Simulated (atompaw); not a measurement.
**Building the PAW (atompaw) potential for thallium (PBEsol, non-relativistic).**

The input file (atompaw 4.2.0.5):

```
Tl 81
GGA-PBESOL loggrid 2001 logderivrange -3 5 201
6 6 5 4 0 0
6 1 0.5
0 0 0
c
c
c
c
c
v
c
c
c
c
v
c
c
c
c
1
2.70 2.20 2.55 2.45
y
-0.25
n
y
1.8
n
custom polynom vanderbiltortho sinc
2 0.5 ultrasoft
2.25
2.25
2.70
2.70
PWSCFOUT
UPFDX 0.0125d0 UPFXMIN -7.d0 UPFZMESH 81.d0
END
```

Command:

```bash
atompaw < Tl.input > Tl.log
```

The program printed (summary file):

```
Completed calculations for Tl (AE)

 Exchange-correlation type: GGA, Perdew-Burke-Ernzerhof modified (PBEsol)

 Radial integration grid is logarithmic
 r0 =   8.4913029E-05 h =   6.8779554E-03   n =      2001 rmax =   8.0000000E+01

 Non-relativistic calculation

 AEatom converged in  31 iterations
   nz     =  81.00
   delta  =       5.955044408913E-17

 All Electron Orbital energies:
  n  l      occupancy      energy
  1  0      2.0000000E+00 -5.6575452E+03
  2  0      2.0000000E+00 -9.5041531E+02
  3  0      2.0000000E+00 -2.2534503E+02
  4  0      2.0000000E+00 -4.9234125E+01
  5  0      2.0000000E+00 -7.8616714E+00
  6  0      2.0000000E+00 -7.7774413E-01
  2  1      6.0000000E+00 -9.1482728E+02
  3  1      6.0000000E+00 -2.0844687E+02
  4  1      6.0000000E+00 -4.1861157E+01
  5  1      6.0000000E+00 -5.4355390E+00
  6  1      5.0000000E-01 -3.8821725E-01
  3  2      1.0000000E+01 -1.7688250E+02
  4  2      1.0000000E+01 -2.8260710E+01
  5  2      1.0000000E+01 -1.5865382E+00
  4  3      1.4000000E+01 -9.8948040E+00

 Total energy
   Total                    :   -37921.97281621982256

 ---
 Completed calculations for Tl (SC)

 Exchange-correlation type: GGA, Perdew-Burke-Ernzerhof modified (PBEsol)

 Radial integration grid is logarithmic
 r0 =   8.4913029E-05 h =   6.8779554E-03   n =      2001 rmax =   8.0000000E+01

 Non-relativistic calculation

 SCatom converged in   1 iterations
   nz     =  81.00
   delta  =       4.406016866935E-18

 Valence Electron Orbital energies:
  n  l      occupancy      energy
   6  0      2.0000000E+00 -7.7774413E-01
   6  1      5.0000000E-01 -3.8821725E-01

 Total energy
   Total                    :   -37921.97281621975708
   Valence                  :     -704.18660000574391

 PAW parameters:
       lmax =            1
         rc =    2.7129656253112202
        irc =         1509
   rc_shape =    2.2071377266959438
    rc_vloc =    2.5501157909759300
    rc_core =    2.4639058250160519
   Vloc: Non norm-conserving form with l= 2;e=   5.0000E-01
   Projector type: polynomial pseudization + Vanderbilt ortho.
   Sinc^2 compensation charge shape zeroed at   2.2071E+00

 Number of basis functions     4
 No.   n  nodes  l      Energy         Cp coeff         Occ
  1    6    5    0   -0.7777441E+00 -0.9159086E+02  0.2000000E+01
  2  999    6    0   -0.2500000E+00 -0.1715134E+02  0.0000000E+00
  3    6    4    1   -0.3882173E+00 -0.1770399E+02  0.5000000E+00
  4  999    5    1    0.1800000E+01 -0.3335267E-01  0.0000000E+00

 Eigenvalues of overlap operator (in the basis of projectors):
    1        7.21346482E-03
    2        6.75183361E-01
    3        7.05499885E+01
    4        4.63926033E+02

 Orbital leakage outside PAW augmentation regions
   orb  is_core?  %out_of_sphere
   1 0    T           0.00
   2 0    T           0.00
   3 0    T           0.00
   4 0    T           0.00
   5 0    T           0.01
   6 0    F          46.22
   2 1    T           0.00
   3 1    T           0.00
   4 1    T           0.00
   5 1    T           0.07
   6 1    F          71.12
   3 2    T          -0.00
   4 2    T           0.00
   5 2    T           2.34
   4 3    T           0.00

 Summary of PAW energies
   Total valence energy     :   -704.18659991144148
   Smooth energy            :      9.33722605257693
   One center               :   -713.52382596401844
   Smooth kinetic           :      1.21935438614614
   Vloc energy              :      3.40202041890336
   Smooth exch-corr         :     -4.27866411895438
   One-center xc            :   -698.13978181465200
```

The run took about 0.56 s on one core of a shared server CPU.
